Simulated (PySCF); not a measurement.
Isomers of C4H10SSi2, one GFN2-xTB conformer each. Single-point energies are computed at PBE0/pcSseg-1 (PySCF, gas phase, no added dispersion term), electronic only.

| SMILES | GFN2-xTB relative energy (kJ/mol) |
| --- | --- |
| CC(=S)C1[SiH2]C[SiH2]1 | 32.9 |
| C=C[Si]1(S[SiH3])CC1 | 47.0 |
| C#C[SiH2]S[SiH](C)C | 0.0 |

Conformers: `[CH3:1][C:2](=[S:3])[CH:4]1[SiH2:5][CH2:6][SiH2:7]1` with C1–C2–C4–Si5 -125°; `[CH2:1]=[CH:2][Si:3]1([S:4][SiH3:5])[CH2:6][CH2:7]1` with C1–C2–Si3–S4 0°, C2–Si3–S4–Si5 169°; `[CH:1]#[C:2][SiH2:3][S:4][SiH:5]([CH3:6])[CH3:7]` with C2–Si3–S4–Si5 -72°, Si3–S4–Si5–C6 51°.

**Question.** What does PBE0/pcSseg-1 give for the same structures?

**Answer.** 
| SMILES | PBE0/pcSseg-1 E (Eh) | PBE0/pcSseg-1 (kJ/mol) | GFN2-xTB (kJ/mol) | point group |
| --- | --- | --- | --- | --- |
| C#C[SiH2]S[SiH](C)C | -1134.99393 | 0.0 | 0.0 | C1 |
| C=C[Si]1(S[SiH3])CC1 | -1134.97273 | 55.7 | 47.0 | C1 |
| CC(=S)C1[SiH2]C[SiH2]1 | -1134.97055 | 61.4 | 32.9 | near Cs |

Both levels put the same isomer lowest; measured from each level's own lowest isomer, the values differ by up to 28.5 kJ/mol (CC(=S)C1[SiH2]C[SiH2]1: 32.9 against 61.4). As drawn, the lowest has a C≡C bond, which the highest lacks; the highest has a four-membered ring and a C=S bond, which the lowest lacks. Neighbours about 10 kJ/mol apart or less (C=C[Si]1(S[SiH3])CC1 and CC(=S)C1[SiH2]C[SiH2]1) can change places with a better method, another conformer or zero-point energy.

**Question.** Which frontier levels, dipoles and rotational constants go with these structures?

**Answer.** 
| SMILES | HOMO (eV, PBE0/pcSseg-1) | LUMO (eV) | dipole (D) | A, B, C (MHz) |
| --- | --- | --- | --- | --- |
| C#C[SiH2]S[SiH](C)C | -7.19 | -0.52 | 2.37 | 1936, 989.4, 806.8 |
| C=C[Si]1(S[SiH3])CC1 | -6.40 | -0.64 | 0.97 | 2051, 1067, 753.6 |
| CC(=S)C1[SiH2]C[SiH2]1 | -6.15 | -1.66 | 2.81 | 2140, 1091, 1043 |

Cost: 3 timed runs behind this (PBE0/pcSseg-1 NMR shielding; inputs of 17 atoms) took 26 to 59 s of wall time each, on one thread of various Arm Neoverse and Intel Xeon processors. The hosts were shared with other jobs, which can slow a run.
